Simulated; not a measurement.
**Molecular dynamics of Cl3GeH5Si**

Input:

```yaml
crystal:
  periodic: [false, false, false]
  atoms:
    - { symbol: Ge, position_ang: [-0.229126, -0.050858, -0.017197] }
    - { symbol: H, position_ang: [0.33345, 0.320154, 1.626121] }
    - { symbol: Cl, position_ang: [1.884962, -0.022746, -0.577424] }
    - { symbol: Cl, position_ang: [-0.866952, 1.664065, -1.186879] }
    - { symbol: Cl, position_ang: [-0.609318, -2.155229, -0.385146] }
    - { symbol: Si, position_ang: [-2.653035, 0.01014, 1.026288] }
    - { symbol: H, position_ang: [-3.401865, -0.318183, -0.220966] }
    - { symbol: H, position_ang: [-2.904872, -1.034372, 2.068492] }
    - { symbol: H, position_ang: [-3.066607, 1.353055, 1.540081] }
    - { symbol: H, position_ang: [-0.749136, 0.233972, 1.530128] }
basis:
  gaussian: { orbitals: def2-SVP }
hamiltonian:
  xc: pbe0
  dispersion: d4
md:
  timestep: 0.5
  n_steps: 200
  ensemble: nve
  temperature: 300.0
  initial_velocities: maxwell_boltzmann
  seed: 10929
```

Run as:

```bash
$ dft run input.yaml --threads 4 --pin off --max-ram 5120MiB --backend cpu --events-out ev --progress --plain --runs-dir out
```

It starts at the highest image of a converged band. Of that band: Neighbouring images differ by up to 2.5 eV, so the band resolves the path poorly. A vibrational analysis at the climbing image gives one clearly imaginary mode, 1630i cm⁻¹: a first-order saddle point.

Output, in part (step lines, the closing report, with atoms numbered from 0):

```
md step     0: t =     0.00 fs  T =   300.0 K  F+E_penalty+E_count = -102000.99208770 eV  E_kin = 0.310224 eV  conserved = -102000.68186370 eV  (27 SCF iters)
md step     1: t =     0.50 fs  T =   296.7 K  F+E_penalty+E_count = -102000.98870353 eV  E_kin = 0.306847 eV  conserved = -102000.68185688 eV  (27 SCF iters)
md step     2: t =     1.00 fs  T =   286.8 K  F+E_penalty+E_count = -102000.97833509 eV  E_kin = 0.296537 eV  conserved = -102000.68179814 eV  (27 SCF iters)
md step     3: t =     1.50 fs  T =   271.0 K  F+E_penalty+E_count = -102000.96196407 eV  E_kin = 0.280272 eV  conserved = -102000.68169228 eV  (29 SCF iters)
md step     4: t =     2.00 fs  T =   251.2 K  F+E_penalty+E_count = -102000.94130066 eV  E_kin = 0.259748 eV  conserved = -102000.68155288 eV  (29 SCF iters)
md step     5: t =     2.50 fs  T =   229.4 K  F+E_penalty+E_count = -102000.91857484 eV  E_kin = 0.237175 eV  conserved = -102000.68140012 eV  (29 SCF iters)
md step     6: t =     3.00 fs  T =   207.9 K  F+E_penalty+E_count = -102000.89622885 eV  E_kin = 0.214973 eV  conserved = -102000.68125567 eV  (29 SCF iters)
md step     7: t =     3.50 fs  T =   189.0 K  F+E_penalty+E_count = -102000.87656931 eV  E_kin = 0.195429 eV  conserved = -102000.68113994 eV  (26 SCF iters)
[... lines left out ...]
Total energy: -102003.27850529 eV, -3748.5513447640 hartree
Atom 0 at     0.544467     0.018163    -0.123144 Å, force    -1.275163    -0.984902    -4.907188 eV/Å
Atom 1 at     0.530601     0.208041     1.221464 Å, force     0.421486     0.928058     4.337828 eV/Å
Atom 2 at     2.516921    -0.168563    -1.017890 Å, force    -0.875306     0.148508     0.292183 eV/Å
Atom 3 at    -0.927769     1.276305    -1.135790 Å, force     0.985862     0.642990     0.144388 eV/Å
Atom 4 at    -0.787789    -1.662432    -0.419150 Å, force     0.684013    -0.729044     0.167185 eV/Å
Atom 5 at    -4.830230    -0.094022     1.777570 Å, force     0.571873     0.069409     0.027539 eV/Å
Atom 6 at    -3.990309     1.105298     1.405664 Å, force    -0.162837    -0.084839     0.381198 eV/Å
Atom 7 at    -3.853725    -1.193116     2.234499 Å, force    -0.656934     0.480898    -0.110136 eV/Å
Atom 8 at    -5.450498    -0.440893     0.474712 Å, force    -0.212085    -0.308879    -0.023402 eV/Å
Atom 9 at    -5.913694     0.238411     2.798873 Å, force     0.519089    -0.162199    -0.309595 eV/Å
Dipole moment:     0.258558     0.114654     0.377928 e Å
```

The steps, from the saved trajectory:

```tsv
time (fs)	T (K)	potential energy less start (eV)	conserved less start (meV/atom)
0	300	0.000	0.00
3	208	0.096	0.06
6	171	0.134	0.07
9	265	0.037	0.08
12	562	-0.270	0.08
15	859	-0.582	-0.42
18	913	-0.637	-0.33
21	807	-0.521	0.31
24	1625	-1.375	-0.47
27	1641	-1.385	0.17
30	2008	-1.768	-0.14
33	2318	-2.088	-0.11
36	2301	-2.067	0.18
39	2887	-2.680	-0.43
42	2600	-2.377	0.17
45	2726	-2.510	-0.08
48	2831	-2.618	-0.06
51	2693	-2.474	0.05
54	3043	-2.839	-0.30
57	2943	-2.732	0.08
60	2875	-2.663	-0.06
63	2912	-2.701	0.01
66	2917	-2.708	-0.15
69	2959	-2.751	-0.05
72	2988	-2.780	-0.06
75	2787	-2.572	-0.05
78	2787	-2.572	0.03
81	2837	-2.626	-0.19
84	2668	-2.447	0.16
87	2894	-2.684	-0.21
90	2670	-2.451	-0.04
93	2585	-2.363	0.04
96	2657	-2.438	-0.13
99	2461	-2.234	0.16
```

The run went to its last step. The conserved energy stayed within 0.75 meV per atom of its start (net change 0.082 meV per atom), so the integration is sound. The kinetic energy rose, since the run started high on the potential surface and went downhill. It ends in pieces (Cl3GeH + H4Si), so much of that is their flight and rotation, not heat. A run of 0.1 ps of so small a system gives no equilibrium averages. The orbitals stay closed-shell, which can raise the energy where a bond breaks towards radicals; this wasn't checked here.

Between its relaxed ends the band would form Ge1–Si6, H2–H10 and break Ge1–H2, Si6–H10. These pairs go: Ge1–Si6 2.64 → 5.70 Å, H2–H10 1.09 → 6.63 Å, Ge1–H2 1.78 → 1.36 Å, Si6–H10 1.98 → 1.53 Å. In the last frame they stand as before the step (other bonds may differ from the relaxed reactants and products). Also parted: Ge1–H10 1.66 → 7.09 Å. It ends as Cl3GeH + H4Si. Pairs count as bonded within 1.25 times the sum of covalent radii (0.12 Å more for H–H).

Last frame:

```xyz
10
Properties=species:S:1:pos:R:3
Ge 0.544 0.018 -0.123
H 0.531 0.208 1.222
Cl 2.517 -0.169 -1.018
Cl -0.928 1.276 -1.136
Cl -0.788 -1.662 -0.419
Si -4.830 -0.094 1.778
H -3.990 1.105 1.406
H -3.854 -1.193 2.235
H -5.450 -0.441 0.475
H -5.914 0.238 2.799
```

Time of the run: 7.1 min on 4 threads of Arm Neoverse V2 (shared host), peak memory 0.38 GiB.
